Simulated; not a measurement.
Values are calculated unless marked as measured or tabulated.
Species: Fr2+. Configuration: [Hg] 6p4.5 7s0.5 (fractional occupations, a model configuration). Level of theory: Dirac Kohn-Sham, PBE, spin-unpolarised, spherical densities, point nucleus; open shells fill j = l - 1/2 first (a radial shooting solver on a logarithmic mesh with Libxc functionals).

Unscreened Slater integrals over Kohn-Sham orbitals (eV). Large and small components are both included. Empty in this configuration: 6d3/2.

F0(7s1/2,7s1/2): 6.0575
F0(7s1/2,6p3/2): 7.2461
G1(7s1/2,6p3/2): 0.95698
F0(7s1/2,6p1/2): 7.3709
G1(7s1/2,6p1/2): 0.64537
F0(7s1/2,6s1/2): 7.4972
G0(7s1/2,6s1/2): 0.37887
F0(7s1/2,6d3/2): 6.6208
G2(7s1/2,6d3/2): 2.5522
F0(6p3/2,6p3/2): 11.142
F2(6p3/2,6p3/2): 6.1074
F0(6p3/2,6p1/2): 11.724
G2(6p3/2,6p1/2): 6.1649
F0(6p3/2,6s1/2): 12.302
G1(6p3/2,6s1/2): 7.3629
F0(6p3/2,6d3/2): 8.8011
F2(6p3/2,6d3/2): 4.2256
G1(6p3/2,6d3/2): 4.6601
G3(6p3/2,6d3/2): 2.9216
F0(6p1/2,6p1/2): 12.454
F0(6p1/2,6s1/2): 13.200
G1(6p1/2,6s1/2): 8.9844
F0(6p1/2,6d3/2): 9.0297
G1(6p1/2,6d3/2): 3.7590
F0(6s1/2,6s1/2): 14.147
F0(6s1/2,6d3/2): 9.2429
G2(6s1/2,6d3/2): 2.1137
F0(6d3/2,6d3/2): 7.6115
F2(6d3/2,6d3/2): 4.0808

Run time: the calculation behind this took 0.19 s on one thread (processor not recorded).
